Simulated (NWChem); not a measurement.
```tsv
	SMILES	formula	geometry optimised at
A	F[Se]S	HSeSF	PBE0/def2-SVP
B	[Cl][Bi]([Cl])[Br]	BiBrCl2	PBE0/def2-SVP
C	[F][Bi]([Cl])[Cl]	BiCl2F	PBE0/def2-SVP
D	[BiH]([Cl])[Cl]	BiHCl2	PBE0/def2-SVP
```

Question: Rank by vertical ionisation energy (ΔSCF), lowest first, as NWChem gives it at CAM-B3LYP/def2-SVP; def2 core potentials past Kr. Flexible species stand in one conformer each, which need not be the lowest.

Answer: A (9.57 eV), D (10.22 eV), B (10.49 eV), C (11.06 eV)
